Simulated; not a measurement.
Reaction (formal hydrolysis of a Ti–F bond): `C[O][Ti]([F])([F])[F]` + H₂O → `C[O][Ti]([OH])([F])[F]` + H–F

Program: an electronic-structure code. Geometries: PBE0-D4/def2-TZVP. ΔE: electronic, gas phase. CCSD(T)/CBS adds triple-zeta CCSD(T) − MP2 to the extrapolated MP2 energy (def2 sets, frozen cores). This one scheme is used for every species. For Ti outer-core shells are correlated without core-valence functions, which leaves a few kJ/mol of doubt a bond. Scalar relativity is left out up to krypton. One conformer a species, not always the lowest.

```csv
level,ΔE (kcal/mol)
SCS-MP2/def2-TZVPP,10.6
MP2/def2-QZVPP,9.7
```

What does CCSD(T)/CBS give? (An estimate is asked.)

The program gave: +9.8 kcal/mol. The listed levels differ from it by 0.8, -0.1 kcal/mol.

Largest T1 diagnostic among the species: 0.023, so the coupled-cluster value is less sure than usual.

The D4 term adds −0.7 kcal/mol with B3LYP and −0.4 kcal/mol with PBE0; it sums over pairs of atoms, weighted by their polarisabilities, and B3LYP, whose exchange is more repulsive, gets the larger term. In def2-TZVPP, CCSD(T) changes the Hartree–Fock value by −1.5 kcal/mol (the triples alone add −0.2 kcal/mol) and MP2 changes it by −2.0 kcal/mol.

CCSD(T)/CBS has its own doubt, a few kJ/mol and more with outer-core shells, so smaller differences from it don't rank the levels.

B3LYP here is the variant with VWN-RPA as its local correlation; programs differ in this.

Wall times of runs on species here (2 to 10 atoms): PBE0-D4/def2-TZVPP single point (4 runs), 0.15 to 4.3 s each on 2 to 4 threads, plus one NVIDIA H100 GPU for one of the runs; MP2/def2-QZVPP single point (2 runs), 3.9 to 26 s each on 2 to 4 threads, plus one NVIDIA H100 GPU for one of the runs. They ran on AMD EPYC 7R13 or Arm Neoverse V1 (where recorded). Some hosts and some GPUs were shared, and the program was a development build.
